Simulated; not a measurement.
`C=[N][Al]([SiH3])[SiH3]` + `NCCO` → `OCCN[SiH3]` + `C=[N][AlH][SiH3]`  (cleavage of the Si–Al bond)

Calculated with an electronic-structure code (gas phase, PBE0-D4/def2-TZVP geometries, no zero-point term in ΔE). CCSD(T)/CBS adds triple-zeta CCSD(T) − MP2 to the extrapolated MP2 energy (def2 sets, frozen cores). This one scheme is used for every species. Each species was taken in one conformer, which may not be the lowest.

`C=[N][Al]([SiH3])[SiH3]`:

Cartesian coordinates in Å:
```
C -1.020 -0.227 -2.650
N -0.575 -0.128 -1.493
Al 0.051 0.012 0.134
Si 2.315 -0.857 0.484
Si -1.448 1.051 1.769
H -0.875 0.559 -3.407
H -1.586 -1.107 -2.991
H 2.335 -1.895 1.556
H 2.881 -1.472 -0.750
H 3.245 0.226 0.918
H -2.715 1.530 1.148
H -0.798 2.219 2.432
H -1.811 0.090 2.851
```

`NCCO`:

Cartesian coordinates in Å:
```
N 0.920 -0.079 -1.205
C 0.737 0.231 0.201
C -0.562 -0.357 0.690
O -1.616 0.295 0.003
H 0.132 0.288 -1.726
H 1.753 0.366 -1.567
H 1.553 -0.217 0.776
H 0.730 1.309 0.427
H -0.567 -1.434 0.481
H -0.651 -0.208 1.775
H -2.428 -0.195 0.145
```

`OCCN[SiH3]`:

Z-matrix (Å, degrees):
```
C
C 1 1.514
O 1 1.415 2 111.7
H 1 1.092 2 109.6 3 116.9
H 1 1.098 2 110.0 3 -124.1
N 2 1.443 1 110.7 3 -58.3
H 2 1.104 1 108.7 3 65.8
H 2 1.096 1 108.8 3 -178.7
H 3 0.961 1 108.3 2 -69.1
Si 6 1.713 2 124.2 1 -161.4
H 6 1.010 2 111.9 1 43.2
H 10 1.489 6 108.8 2 54.2
H 10 1.496 6 115.1 2 -65.2
H 10 1.485 6 107.6 2 174.2
```

`C=[N][AlH][SiH3]`:

Cartesian coordinates in Å:
```
C 2.260 0.324 1.085
N 1.028 0.186 1.001
Al -0.701 -0.016 0.832
Si -1.535 -0.272 -1.452
H 2.944 -0.531 1.193
H 2.747 1.311 1.060
H -1.551 -0.014 2.167
H -2.257 -1.566 -1.628
H -2.502 0.809 -1.804
H -0.433 -0.231 -2.455
```

```tsv
species	CCSD(T)/CBS(def2) energy (Eh)
`C=[N][Al]([SiH3])[SiH3]`	-917.72125
`NCCO`	-210.18096
`OCCN[SiH3]`	-500.47783
`C=[N][AlH][SiH3]`	-627.43666
```

(1) Work out ΔE.

(2) What do rigid-rotor, harmonic-oscillator terms from PBE0-D4/def2-TZVP frequencies (298.15 K, 1 bar) make of the CCSD(T)/CBS value? (An estimate is asked.)

Largest T1 diagnostic among the species: 0.016.

Answers

(1) ΔE = (-500.47783) + (-627.43666) − (-917.72125) − (-210.18096) = -0.01228 Eh = -0.33 eV.

(2) The calculation gave: ΔZPE = -0.09 eV, ΔH = -0.44 eV, ΔS = -13 J/(mol·K), ΔG = -0.40 eV. Modes under 50 cm⁻¹ make the entropy rough.

Leaving LDA and LC-ωPBE aside and taking each functional with its dispersion term where it has one, the values, not all of them listed here, spread over 0.26 eV, from CAM-B3LYP-D4 to PBE-D4. LDA lies −0.08 eV from PBE without D4. From BLYP to BHLYP (50 % exact exchange), in def2-TZVPP and without D4, ΔE moves by −0.12 eV.

Wall times of runs on species here (10 to 14 atoms): PBE-D4/def2-TZVPP single point (4 runs), 2.6 to 7.5 s each; PBE0-D4/def2-TZVPP single point (4 runs), 2.9 to 7.5 s each; CAM-B3LYP-D4/def2-TZVPP single point (4 runs), 3.5 to 12 s each; B3LYP-D4/def2-TZVPP single point (4 runs), 4.7 to 14 s each; PBE0-D4/def2-TZVP relaxation (4 runs), 45 s to 7.6 min each; PBE0-D4/def2-TZVP vibrational analysis (4 runs), 2.1 to 4.9 min each. They ran on 2 to 4 threads of various Arm Neoverse and Intel Xeon processors (where recorded). Some hosts were shared, so the times are rough. The program was a development build.
